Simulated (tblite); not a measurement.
Compound: C6H7B2 (doublet state).
Atom-mapped SMILES: `[C:1]#[C:2][BH:3][C:4]#[C:5][B:6]([CH3:7])[CH3:8]` (hydrogens: H9 on B3; H10, H11, H12 on C7; H13, H14, H15 on C8)
Bond orders are those of one Lewis drawing.

Computed with GFN2-xTB (tblite), gas phase: L-BFGS steps from a force-field or distance-geometry start until the largest atomic force falls under 0.01 eV/Å.

Step 95: E = -506.7782 eV
```
atom  x, y, z in Å  |  force x, y, z in eV/Å
C1      4.3359    1.2529    1.6401   -0.021   0.006   0.002
C2      3.7745    0.7828    0.6844    0.028  -0.045   0.005
B3      3.1174    0.1609   -0.5306   -0.023   0.003   0.017
C4      1.6538   -0.0827   -0.4588   -0.045  -0.008   0.005
C5      0.4387   -0.2221   -0.4007   -0.019   0.060   0.014
B6     -1.0617   -0.2289   -0.3492   -0.015  -0.011   0.004
C7     -1.8041    1.1541   -0.5324   -0.005   0.002   0.001
C8     -1.8983   -1.5501   -0.1343    0.014  -0.025  -0.013
H9      3.7832   -0.0556   -1.4667   -0.009  -0.012  -0.020
H10    -2.6806    1.0570   -1.1712    0.029   0.034  -0.007
H11    -1.1736    1.9523   -0.9168   -0.028  -0.015  -0.029
H12    -2.1733    1.4797    0.4403   -0.007   0.005   0.020
H13    -1.9235   -2.0973   -1.0773    0.020  -0.028  -0.014
H14    -2.9331   -1.3692    0.1495    0.043   0.038   0.008
H15    -1.4597   -2.2258    0.5962    0.039  -0.003   0.009
```

Step 96: E = -506.7790 eV
```
atom  x, y, z in Å  |  force x, y, z in eV/Å
C1      4.3249    1.2220    1.6594   -0.049  -0.015  -0.049
C2      3.7679    0.7706    0.6914    0.059  -0.024   0.043
B3      3.1203    0.1674   -0.5384   -0.029  -0.008   0.036
C4      1.6569   -0.0789   -0.4723   -0.080   0.002   0.006
C5      0.4412   -0.2149   -0.4110    0.000   0.050   0.009
B6     -1.0593   -0.2256   -0.3538   -0.016  -0.003   0.014
C7     -1.8082    1.1548   -0.5383   -0.003  -0.016   0.002
C8     -1.8923   -1.5482   -0.1267    0.017  -0.018   0.007
H9      3.7915   -0.0398   -1.4725   -0.007  -0.006  -0.023
H10    -2.6861    1.0498   -1.1732    0.015   0.032  -0.017
H11    -1.1849    1.9554   -0.9294   -0.020  -0.020  -0.021
H12    -2.1771    1.4816    0.4341    0.001   0.006   0.019
H13    -1.9280   -2.0979   -1.0680    0.027  -0.033  -0.009
H14    -2.9245   -1.3672    0.1674    0.047   0.043   0.002
H15    -1.4469   -2.2212    0.6036    0.038   0.009  -0.020
```

Step 97: E = -506.7804 eV
```
atom  x, y, z in Å  |  force x, y, z in eV/Å
C1      4.3097    1.1886    1.6774    0.011   0.031   0.053
C2      3.7612    0.7529    0.6990    0.021  -0.046  -0.035
B3      3.1231    0.1736   -0.5460   -0.054  -0.041   0.030
C4      1.6593   -0.0726   -0.4856   -0.099   0.015   0.001
C5      0.4430   -0.2036   -0.4212    0.024   0.030   0.001
B6     -1.0569   -0.2213   -0.3600   -0.014   0.019   0.019
C7     -1.8136    1.1559   -0.5445   -0.004  -0.036   0.008
C8     -1.8831   -1.5468   -0.1197    0.022  -0.003   0.036
H9      3.8001   -0.0259   -1.4770   -0.005  -0.001  -0.032
H10    -2.6926    1.0436   -1.1751   -0.019   0.021  -0.034
H11    -1.2003    1.9600   -0.9436    0.000  -0.023  -0.002
H12    -2.1820    1.4821    0.4284    0.014   0.011   0.013
H13    -1.9317   -2.1009   -1.0576    0.039  -0.037  -0.004
H14    -2.9111   -1.3633    0.1861    0.032   0.038   0.002
H15    -1.4297   -2.2144    0.6118    0.032   0.023  -0.056
```

Problem. Estimate the geometry and energy of step 98. (The exact step hangs on the optimiser's Hessian estimate; all steps are aligned on step 97, rigid shifts and turns removed.)

Solution. E = -506.7818 eV, largest force 0.129 eV/Å
```
atom  x, y, z in Å  |  force x, y, z in eV/Å
C1      4.2890    1.1329    1.7094   -0.068  -0.030  -0.095
C2      3.7501    0.7270    0.7109    0.092   0.014   0.090
B3      3.1235    0.1846   -0.5573   -0.031  -0.053   0.036
C4      1.6583   -0.0574   -0.5105   -0.064   0.021   0.000
C5      0.4425   -0.1897   -0.4430    0.031   0.019   0.004
B6     -1.0558   -0.2155   -0.3684   -0.009   0.029   0.009
C7     -1.8210    1.1568   -0.5549   -0.016  -0.041   0.010
C8     -1.8699   -1.5445   -0.1061    0.023   0.011   0.042
H9      3.8133   -0.0016   -1.4832   -0.032   0.009  -0.011
H10    -2.7023    1.0353   -1.1795   -0.044   0.012  -0.043
H11    -1.2180    1.9632   -0.9653    0.012  -0.028   0.018
H12    -2.1870    1.4850    0.4186    0.024   0.018   0.002
H13    -1.9356   -2.1055   -1.0391    0.050  -0.034   0.013
H14    -2.8922   -1.3591    0.2166    0.022   0.020   0.009
H15    -1.3996   -2.2033    0.6241    0.011   0.034  -0.085
```

The energy changes by -0.0014 eV. The first-order estimate −F·Δx gives -0.0021 eV and the mean of the old and new forces, exact on a quadratic surface, -0.0013 eV. The step makes an angle of 85° with the force vector and moves no atom by more than 0.068 Å.

What follows is the cost of the whole relaxation. On one thread of an Arm Neoverse V1, shared host, this took 0.93 s.
